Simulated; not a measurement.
Correlation energies from several functionals, in hartree. Species: Zr4+ [Kr]; Rf3+ [Rn] 5f14 7s1; Cn [Rn] 5f14 6d10 7s2; Gd3+ [Xe] 4f7. Calculated with a radial shooting solver on a logarithmic mesh with Libxc functionals: non-relativistic Kohn-Sham, exchange-only PBE, spin-polarised, spherical densities, point nucleus. Every spin shell is full or empty, so the densities are truly spherical. Functionals are evaluated on that one density, not self-consistently.

[
 {"functional": "PW92", "Zr4+": "-3.4733", "Rf3+": "-11.071", "Cn": "-12.201", "Gd3+": "-6.1704"},
 {"functional": "Wigner", "Zr4+": "-1.9382", "Rf3+": "-5.4868", "Cn": "-6.0855", "Gd3+": "-3.2262"},
 {"functional": "Chachiyo", "Zr4+": "-3.4268", "Rf3+": "-10.963", "Cn": "-12.082", "Gd3+": "-6.0884"},
 {"functional": "PBE", "Zr4+": "-1.8537", "Rf3+": "-6.6640", "Cn": "-7.4168", "Gd3+": "-3.5175"},
 {"functional": "PBEsol", "Zr4+": "-2.1161", "Rf3+": "-7.4135", "Cn": "-8.2388", "Gd3+": "-3.9602"},
 {"functional": "LYP", "Zr4+": "-1.8257", "Rf3+": "-5.6721", "Cn": "-6.2556", "Gd3+": "-3.2243"},
 {"functional": "PW91", "Zr4+": "-2.0171", "Rf3+": "-7.1298", "Cn": "-7.9212", "Gd3+": "-3.7934"},
 {"functional": "OP (B88)", "Zr4+": "-1.7757", "Rf3+": "-5.5960", "Cn": "-6.1719", "Gd3+": "-3.1508"},
 {"functional": "revTPSS", "Zr4+": "-1.8812", "Rf3+": "-6.7031", "Cn": "-7.4641", "Gd3+": "-3.5524"},
 {"functional": "SCAN", "Zr4+": "-1.8424", "Rf3+": "-6.7311", "Cn": "-7.4727", "Gd3+": "-3.5438"},
 {"functional": "r2SCAN", "Zr4+": "-1.8590", "Rf3+": "-6.7326", "Cn": "-7.4727", "Gd3+": "-3.5607"},
 {"functional": "Tao-Mo", "Zr4+": "-1.7766", "Rf3+": "-6.5473", "Cn": "-7.2883", "Gd3+": "-3.4229"}
]

Timing: 4 timed runs behind this took 0.2 to 0.4 s of wall time each, on one thread (processor not recorded).
